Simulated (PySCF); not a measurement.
Intended: N2, charge -1, doublet, at a GFN2-xTB geometry (a state made from the parent by changing its charge; the spin is typed, not shown lowest) (a gas-phase anion, which may not be bound at this level), CASSCF(7,6)/cc-pVDZ (PySCF).

The PySCF input:
```python
from pyscf import gto, scf, mcscf
import numpy

mol = gto.Mole()
mol.atom = '''
    N    -0.00000000   -0.00000000   -0.60546700
    N     0.00000000    0.00000000    0.60546700
'''
mol.basis = 'cc-pvdz'
mol.charge = -1
mol.spin = 1
mol.verbose = 4
mol.build()

mf = scf.ROHF(mol)
mf.kernel()
mc = mcscf.CASSCF(mf, 29, 7)
mc.fix_spin_(ss=0.75)
mc.kernel()
occ = numpy.linalg.eigvalsh(mc.fcisolver.make_rdm1(mc.ci, mc.ncas, mc.nelecas))[::-1]
ss = mc.fcisolver.spin_square(mc.ci, mc.ncas, mc.nelecas)[0]
print('natural occupations', occ.round(4), ' <S^2>', round(ss, 4))
```

It wrote (shortened):

```
basis = cc-pvdz
ecp = {}

******** <class 'pyscf.scf.rohf.ROHF'> ********
method = ROHF
initial guess = minao
damping factor = 0
level_shift factor = 0
DIIS = <class 'pyscf.scf.diis.CDIIS'>
diis_start_cycle = 1
diis_space = 8
diis_damp = 0
SCF conv_tol = 1e-09
SCF conv_tol_grad = None
SCF max_cycles = 50
direct_scf = True
direct_scf_tol = 1e-13
num. doubly occ = 7  num. singly occ = 1
Set gradient conv threshold to 3.16228e-05
init E= -108.634445774614

WARN: HOMO 0.0295991114452421 >= LUMO 0.0295991114452457

cycle= 1 E= -108.808234820894  delta_E= -0.174  |g|= 0.199  |ddm|= 1.38
  HOMO = 0.324226623543437  LUMO = 0.514766603489187  gap/eV = 5.18486
cycle= 2 E= -108.81932915724  delta_E= -0.0111  |g|= 0.044  |ddm|= 0.173
  HOMO = 0.299330656787788  LUMO = 0.495292582515421  gap/eV = 5.33240
cycle= 3 E= -108.820040814415  delta_E= -0.000712  |g|= 0.0146  |ddm|= 0.0591
  HOMO = 0.304977402126822  LUMO = 0.500673993503192  gap/eV = 5.32518
cycle= 4 E= -108.820110634564  delta_E= -6.98e-05  |g|= 0.00233  |ddm|= 0.0154
  HOMO = 0.304306893479606  LUMO = 0.500223889656745  gap/eV = 5.33117
cycle= 5 E= -108.820112656355  delta_E= -2.02e-06  |g|= 0.000286  |ddm|= 0.00277
  HOMO = 0.304359925747482  LUMO = 0.500276037885336  gap/eV = 5.33115
cycle= 6 E= -108.820112686607  delta_E= -3.03e-08  |g|= 3.14e-05  |ddm|= 0.000224
  HOMO = 0.304358720140493  LUMO = 0.500276874611643  gap/eV = 5.33120
cycle= 7 E= -108.820112687026  delta_E= -4.19e-10  |g|= 2.93e-06  |ddm|= 3.62e-05
  HOMO = 0.304358783225111  LUMO = 0.500277104322918  gap/eV = 5.33121
Extra cycle  E= -108.820112687029  delta_E= -3.52e-12  |g|= 8.45e-07  |ddm|= 2.33e-06
converged SCF energy = -108.820112687029
Traceback (most recent call last):
  File "input.py", line 19, in <module>
  File "site-packages/pyscf/mcscf/mc1step.py", line 870, in kernel
  File "site-packages/pyscf/mcscf/casci.py", line 878, in check_sanity
AssertionError
```

Diagnose this run.

The active space reaches past the basis. The run stops with an error: `AssertionError`. Mend: 6 orbitals.
```diff
 mf.kernel()
-mc = mcscf.CASSCF(mf, 29, 7)
+mc = mcscf.CASSCF(mf, 6, 7)
 mc.fix_spin_(ss=0.75)
```
The mended run converges to -108.91932 Eh.
